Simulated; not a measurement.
Values are calculated unless marked as measured or tabulated.
Ionisation of Cf, [Rn] 5f10 7s2, to Cf+, [Rn] 5f10 7s1, under several functionals. Dirac Kohn-Sham, spin-unpolarised, spherical densities, finite nucleus; open shells fill j = l - 1/2 first; a radial shooting solver on a logarithmic mesh with Libxc functionals.

| functional | E(Cf) (hartree) | Exc (hartree) | IE (eV) | -e(HOMO) (eV) | <r> HOMO (bohr) | IE error (eV) |
|---|---|---|---|---|---|---|
| LDA (Slater exchange, VWN5 correlation) | -33059.6008 | -523.1092 | 6.849 | 3.253 | 1.243 | +0.567 |
| B86b exchange with PBE correlation | -33077.6249 | -541.2865 | 6.619 | 3.092 | 1.241 | +0.337 |
| exchange-only B88 | -33071.6509 | -535.2438 | 6.001 | 2.068 | 1.251 | -0.281 |
| SOGGA | -33067.0700 | -530.6404 | 6.495 | 3.027 | 1.241 | +0.213 |
| PBE | -33075.6518 | -539.2957 | 6.592 | 3.082 | 1.241 | +0.310 |
| RPBE | -33076.4909 | -540.1443 | 6.468 | 3.060 | 1.240 | +0.186 |
| exchange-only PBE | -33069.4523 | -533.0209 | 6.032 | 2.073 | 1.251 | -0.250 |
| PW91 | -33078.1869 | -541.8560 | 6.635 | 3.125 | 1.241 | +0.353 |

NIST Atomic Spectra Database: 6.282 eV (measured). Closest: RPBE. The Delta-SCF values span 0.85 eV, the total energies 18.59 hartree. The highest occupied level is 5f7/2. Spin polarisation and multiplet splitting are left out, so open shells lie too high by an amount that depends on their filling.

Beside tabulated values, note that spin-unpolarised runs miss the spin-polarisation part of the exchange energy of open shells.

Cost: 16 timed runs behind this needed 0.18 to 0.21 s of wall time each (median 0.2 s), on one thread (processor not recorded).
